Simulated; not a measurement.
All-electron atom: Th49+ in [Kr] 4d5 (the NIST ground configuration). All-electron calculation, non-relativistic Kohn-Sham, LB94 model potential, spin-polarised, spherical densities, point nucleus; open shells are filled with parallel spins first (spin-orbit coupling, left out, can overturn this in heavy ions); relativity is left out, which matters for an element this heavy. Program: a radial shooting solver on a logarithmic mesh with Libxc functionals. Some entries of the table are withheld. Estimate them.

orbital  occ.  eigenvalue (eV)  <1/r> (bohr^-1)  r(max) (bohr)
1s down     1        -98626.37            89.48        0.01116
1s up       1        -98625.97            89.48        0.01116
2s up       1        -19053.85            21.21        0.06036
2s down     1        -19050.21            21.21        0.06036
2p up       3        -18509.76            21.26        0.04672
2p down     3        -18507.86            21.27        0.04671
3s down     1        -6515.855            8.449         0.1625
3s up       1        -6515.268            8.456         0.1624
3p up       3        -6257.240            8.419         0.1522
3p down     3        -6256.500            8.411         0.1523
3d up       5              (1)            8.346         0.1185
3d down     5              (2)            8.339         0.1186
4s up       1        -3080.860            4.206         0.3373
4s down     1        -3068.348            4.211         0.3371
4p up       3        -2962.621              (3)            (4)
4p down     3        -2950.404              (5)            (6)
4d up       5        -2751.242            4.072         0.3142
4d down     0        -2740.591            4.086         0.3135

Answer. 
(1) 3d up eigenvalue (eV): -5780.294
(2) 3d down eigenvalue (eV): -5776.266
(3) 4p up <1/r> (bohr^-1): 4.162
(4) 4p up r(max) (bohr): 0.3318
(5) 4p down <1/r> (bohr^-1): 4.168
(6) 4p down r(max) (bohr): 0.3315

Timing: the calculation behind this took 0.14 s of wall time on one thread (processor not recorded).
